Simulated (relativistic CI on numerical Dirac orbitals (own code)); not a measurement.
**Calculated levels, Ra⁵⁰⁺**

Calculated at this level of theory: Dirac-Coulomb-Breit CI, KLI orbitals optimised for each configuration, model QED, unscaled Slater integrals (own radial code, finite nucleus).

Configuration list (outside the closed core [Ar] 3d10): 4s²4p⁶4d², 4s²4p⁶4d4f, 4s²4p⁵4d³, 4s²4p⁵4d²4f, 4s4p⁶4d³, 4s4p⁶4d²4f, 4s²4p⁶4d5s, 4s²4p⁶4f5s, 4s²4p⁶4d5p, 4s²4p⁶4f², 4s²4p⁵4f³, 4s4p⁶4f³, 4s²4p⁶4f5p, 4s²4p⁵4f²5p, 4s4p⁶4f²5p. Double excitations out of closed p, d and f shells are left out; levels of such configurations are missing from the list, as are those of other unlisted configurations, and high levels can miss mixing partners.

The lowest level is 4s²4p⁶4d² ³F2, with 72 % of that term; Hund's rules for 4s²4p⁶4d² give ³F with J = 2, in agreement.

```
No.  Configuration  Term  J  E (cm⁻¹)   %  Next component (%)        jj configuration (%)
  1      4s²4p⁶4d²    ³F  2         0  72               24 ¹D                4d3/2^2 (99)
  2      4s²4p⁶4d²    ³P  0     94940  68               31 ¹S                4d3/2^2 (99)
  3      4s²4p⁶4d²    ³F  3    367970  99    1 4s²4p⁵4d²4f ³F            4d3/2 4d5/2 (99)
  4      4s²4p⁶4d²    ³P  2    409455  50               28 ¹D            4d3/2 4d5/2 (99)
  5      4s²4p⁶4d²    ³P  1    424980  99    1 4s²4p⁵4d²4f ³P            4d3/2 4d5/2 (99)
  6      4s²4p⁶4d²    ¹G  4    426102  72               28 ³F            4d3/2 4d5/2 (99)
  7      4s²4p⁶4d²    ³F  4    769867  72               27 ¹G                4d5/2^2 (99)
  8      4s²4p⁶4d²    ¹D  2    802942  47               46 ³P                4d5/2^2 (99)
  9      4s²4p⁶4d²    ¹S  0    906916  68               31 ³P                4d5/2^2 (99)
 10      4s²4p⁵4d³   ³D°  2   1706987  27              19 ⁵F°        4p3/2^3 4d3/2^3 (97)
 11      4s²4p⁵4d³   ⁵D°  1   1731317  27              21 ³P°        4p3/2^3 4d3/2^3 (94)
 12      4s²4p⁵4d³   ⁵D°  0   1745944  49              45 ³P°        4p3/2^3 4d3/2^3 (97)
 13      4s²4p⁵4d³   ³F°  3   1759512  25              17 ³G°        4p3/2^3 4d3/2^3 (98)
 14      4s²4p⁵4d³   ⁵F°  3   2029215  37              25 ⁵D°  4p3/2^3 4d3/2^2 4d5/2 (97)
 15      4s²4p⁵4d³   ⁵S°  2   2055605  29              22 ³P°  4p3/2^3 4d3/2^2 4d5/2 (97)
 16      4s²4p⁵4d³   ⁵G°  4   2058792  32              24 ⁵F°  4p3/2^3 4d3/2^2 4d5/2 (97)
 17      4s²4p⁵4d³   ⁵D°  2   2080628  38              37 ³F°  4p3/2^3 4d3/2^2 4d5/2 (96)
 18      4s²4p⁵4d³   ⁵D°  1   2087460  40              34 ³D°  4p3/2^3 4d3/2^2 4d5/2 (98)
 19      4s²4p⁵4d³   ³G°  5   2097569  32              31 ³H°  4p3/2^3 4d3/2^2 4d5/2 (97)
 20      4s²4p⁵4d³   ³P°  0   2100689  39              38 ⁵D°  4p3/2^3 4d3/2^2 4d5/2 (95)
 21      4s²4p⁵4d³   ³G°  3   2101353  44              24 ³F°  4p3/2^3 4d3/2^2 4d5/2 (97)
 22      4s²4p⁵4d³   ³F°  4   2102864  30              19 ³H°  4p3/2^3 4d3/2^2 4d5/2 (97)
 23      4s²4p⁵4d³   ³H°  6   2105989  43              25 ³I°  4p3/2^3 4d3/2^2 4d5/2 (99)
 24      4s²4p⁵4d³   ³G°  4   2138699  33              21 ³F°  4p3/2^3 4d3/2^2 4d5/2 (98)
 25      4s²4p⁵4d³   ³D°  2   2144898  32              24 ¹D°  4p3/2^3 4d3/2^2 4d5/2 (97)
 26      4s²4p⁵4d³   ³S°  1   2145916  33              26 ³P°  4p3/2^3 4d3/2^2 4d5/2 (97)
 27      4s²4p⁵4d³   ³G°  3   2150992  26              21 ³F°  4p3/2^3 4d3/2^2 4d5/2 (96)
 28      4s²4p⁵4d³   ³G°  5   2182917  31              30 ¹H°  4p3/2^3 4d3/2^2 4d5/2 (98)
 29      4s²4p⁵4d³   ³G°  3   2208778  47   22 4s²4p⁶4d4f ³G°  4p3/2^3 4d3/2^2 4d5/2 (66)
 30      4s²4p⁵4d³   ³F°  4   2216807  36              24 ⁵D°  4p3/2^3 4d3/2^2 4d5/2 (95)
 31      4s²4p⁵4d³   ³P°  2   2232936  29              21 ³D°  4p3/2^3 4d3/2^2 4d5/2 (94)
 32      4s²4p⁵4d³   ³F°  2   2258173  30              17 ¹D°  4p3/2^3 4d3/2^2 4d5/2 (67)
 33      4s²4p⁵4d³   ³D°  3   2283935  43              17 ³F°  4p3/2^3 4d3/2^2 4d5/2 (94)
 34      4s²4p⁵4d³   ³D°  1   2323755  32              20 ³P°  4p3/2^3 4d3/2^2 4d5/2 (87)
 35      4s²4p⁵4d³   ³D°  1   2338483  36              19 ¹P°  4p3/2^3 4d3/2^2 4d5/2 (66)
 36     4s²4p⁶4d4f   ³H°  4   2399822  75              18 ¹G°            4d3/2 4f5/2 (94)
 37      4s²4p⁵4d³   ⁵F°  4   2408386  26              26 ⁵D°  4p3/2^3 4d3/2 4d5/2^2 (95)
 38      4s²4p⁵4d³   ³D°  2   2428296  27              20 ⁵S°  4p3/2^3 4d3/2 4d5/2^2 (93)
 39      4s²4p⁵4d³   ⁵G°  5   2432654  41              23 ⁵F°  4p3/2^3 4d3/2 4d5/2^2 (95)
 40      4s²4p⁵4d³   ³G°  4   2455146  26   23 4s²4p⁶4d4f ³G°  4p3/2^3 4d3/2 4d5/2^2 (58)
 41      4s²4p⁵4d³   ⁵G°  6   2456366  50              25 ³I°  4p3/2^3 4d3/2 4d5/2^2 (98)
 42      4s²4p⁵4d³   ⁵D°  3   2458227  19              13 ³F°  4p3/2^3 4d3/2 4d5/2^2 (73)
 43      4s²4p⁵4d³   ³D°  2   2466134  32              14 ³F°  4p3/2^3 4d3/2 4d5/2^2 (87)
 44      4s²4p⁵4d³   ³P°  1   2483046  62              18 ⁵D°  4p3/2^3 4d3/2 4d5/2^2 (97)
 45      4s²4p⁵4d³   ³G°  5   2483866  38              30 ³H°  4p3/2^3 4d3/2 4d5/2^2 (85)
```

Energies count from the lowest computed level; ° marks odd parity. Filled j subshells are mostly left out of the jj labels.

The mean weight of the leading LS term, summed over parents, in these 45 levels is 43 %, and that of the leading jj configuration (from the same eigenvectors) 93 %, so jj coupling describes them better and the LS labels are nominal.

At this charge energies of transitions that change n are usually good to better than 1 %, and those within a shell (Δn = 0) to a few per cent.

LS names give the leading component of a level, which can be under half, so a name can repeat, a term be missing and a line seem to break the LS rules.

Timing: the run behind this took 2.2 s of wall time on one thread of Arm Neoverse N1. The host was shared with other jobs, which can slow a run.
